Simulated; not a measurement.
Reactions of FH3O2Si, SMILES `O[SiH](O)F`.

Gas-phase electronic energies from the program, PBE0-D4/def2-TZVP geometries. CCSD(T)/CBS is the MP2 limit (def2-TZVPP, def2-QZVPP) plus CCSD(T) − MP2 in def2-TZVPP, frozen cores. This one scheme is used for every species. Functionals use def2-TZVPP. def2 core potentials past Kr. For Se, Sn outer-core shells are correlated without core-valence functions, which leaves a few kJ/mol of doubt a bond. Scalar relativity is left out up to krypton. Each species was taken in one conformer, which may not be the lowest.

```tsv
reaction	PBE-D4 (kJ/mol)	CCSD/CBS(def2) (kJ/mol)	ωB97M-V (kJ/mol)	PBE0-D4 (kJ/mol)
`O[SiH](O)F` + `C#[C][SnH]([CH3])[Cl]` → `O[Si](O)(F)Cl` + `C#[C][SnH2][CH3]`	-2	3	-4	-4
`O[SiH](O)F` + `CN[SiH2]Cl` → `CN([SiH2]Cl)[SiH](O)F` + H₂O	44	48	47	45
`O[SiH](O)F` + `NB(O[SiH3])O[SiH3]` → `O[Si](O)(F)O[SiH3]` + `NBO[SiH3]`	-14	-24	-20	-17
`O[SiH](O)F` + CH₃SH → `CS[SiH](O)F` + H₂O	41	57	56	46
`O[SiH](O)F` + `CS[Si]O[SiH3]` → `CS[SiH](O)O` + `F[Si]O[SiH3]`	11	9	4	12
`O[SiH](O)F` + `CO[SiH2]P` → `CO[SiH2][Si](O)(O)F` + PH₃	31	39	39	35
`O[SiH](O)F` + `C=C[SiH2]O` → `C=C[Si@@H](O)[Si@@H](O)F` + H₂O	113	141	143	123
`O[SiH](O)F` + `C[SiH3]` → `O[SiH](F)C[SiH3]` + H₂O	100	109	109	103
`O[SiH](O)F` + `F[Si](F)(F)[SnH3]` → `O[SiH](O)[Si](F)(F)F` + `[F][SnH3]`	135	153	153	144
`O[SiH](O)F` + `C[Se]C(O)O` → `C[Se][SiH](O)F` + `OC(O)O`	36	48	43	34
```

Problem. Give the CCSD(T)/CBS values in the same order. (An estimate is asked.)

Solution. The calculation gave: 3, 44, -23, 52, 11, 40, 137, 106, 151, 48 kJ/mol.

Largest T1 diagnostic: 0.014, for `F[Si]O[SiH3]`.

Wall times of runs on species here (3 to 14 atoms): PBE-D4/def2-TZVPP single point (28 runs), 0.25 to 6 s each on 2 to 4 threads, plus one NVIDIA H100 GPU for 5 of the runs; PBE0-D4/def2-TZVP vibrational analysis (17 runs), 0.8 s to 4 min each on 2 to 4 threads. They ran on various AMD EPYC, Arm Neoverse and Intel Xeon processors (where recorded). Some hosts and some GPUs were shared, and the program was a development build.
